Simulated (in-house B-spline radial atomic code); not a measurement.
Ionisation energies along the 45-electron series, configuration 1s2 2s2 2p6 3s2 3p6 3d10 4s2 4p6 4d3/2(4) 4d5/2(5), as differences of self-consistent energies. Dirac energy differences include first-order Breit, QED and recoil terms. NIST's values go from ground level to ground level; the uncertainty of those that are theory runs from under 0.1 % in few-electron ions to several per cent in heavy many-electron ones. Computed with an all-electron radial atomic-structure program (B-spline basis): Dirac-Hartree-Fock, jj configuration that fills j = l - 1/2 first, finite nuclei.

For ions that NIST doesn't list, the configuration is carried over from the isoelectronic series.

A number in brackets counts the electrons of a j subshell.

| ion | configuration after | ionisation energy (eV) | IE/(q+1)² (eV) | -ε less Coulomb ΔSCF (eV) | Breit and QED recoil part (eV) | tabulated value (eV) | computed minus tabulated (eV) |
| --- | --- | --- | --- | --- | --- | --- | --- |
| Rf59+ | [Kr] 4d3/2(4) 4d5/2(4) | 3941.8 | 1.0949 | 1.5846 | -2.9888 | 3938 | 4 |
| Db60+ | [Kr] 4d3/2(4) 4d5/2(4) | 4060.8 | 1.0913 | 1.5856 | -3.1287 | 4057 | 4 |
| Sg61+ | [Kr] 4d3/2(4) 4d5/2(4) | ? | ? | ? | ? | ? | ? |
| Bh62+ | [Kr] 4d3/2(4) 4d5/2(4) | 4304.2 | 1.0844 | 1.5874 | -3.421 | 4301 | 3 |
| Hs63+ | [Kr] 4d3/2(4) 4d5/2(4) | 4428.4 | 1.0812 | 1.5882 | -3.5737 | 4425 | 3 |
| Mt64+ | [Kr] 4d3/2(4) 4d5/2(4) | 4554.5 | 1.078 | 1.589 | -3.7308 | 4551 | 3 |
| Ds65+ | [Kr] 4d3/2(4) 4d5/2(4) | 4682.3 | 1.0749 | 1.5898 | -3.8923 | 4680 | 2 |
| Rg66+ | [Kr] 4d3/2(4) 4d5/2(4) | 4811.8 | 1.0719 | 1.5904 | -4.0583 | - | - |
| Cn67+ | [Kr] 4d3/2(4) 4d5/2(4) | ? | ? | ? | ? | - | - |
| Fl69+ | [Kr] 4d3/2(4) 4d5/2(4) | 5210.9 | 1.0634 | 1.5921 | -4.5829 | - | - |
| Mc70+ | [Kr] 4d3/2(4) 4d5/2(4) | 5347.4 | 1.0608 | 1.5926 | -4.7668 | - | - |
| Lv71+ | [Kr] 4d3/2(4) 4d5/2(4) | 5485.7 | 1.0582 | 1.593 | -4.9552 | - | - |
| Ts72+ | [Kr] 4d3/2(4) 4d5/2(4) | ? | ? | ? | ? | - | - |
| Og73+ | [Kr] 4d3/2(4) 4d5/2(4) | 5767.5 | 1.0532 | 1.5935 | -5.3458 | - | - |

Problem. Fill in the row of Sg61+.

Solution. ionisation energy (eV): 4181.6; IE/(q+1)² (eV): 1.0878; -ε less Coulomb ΔSCF (eV): 1.5865; Breit and QED recoil part (eV): -3.2727; tabulated value (eV): 4178; computed minus tabulated (eV): 4.

Problem. Fill in the row of Cn67+.

Solution. ionisation energy (eV): 4943.1; IE/(q+1)² (eV): 1.069; -ε less Coulomb ΔSCF (eV): 1.5911; Breit and QED recoil part (eV): -4.2287.

Problem. Fill in the row of Ts72+.

Solution. ionisation energy (eV): 5625.7; IE/(q+1)² (eV): 1.0557; -ε less Coulomb ΔSCF (eV): 1.5933; Breit and QED recoil part (eV): -5.1482.

Time and hardware: 28 timed runs behind this needed 0.35 to 1.5 s of wall time each (median 0.53 s), on one thread (processor not recorded).
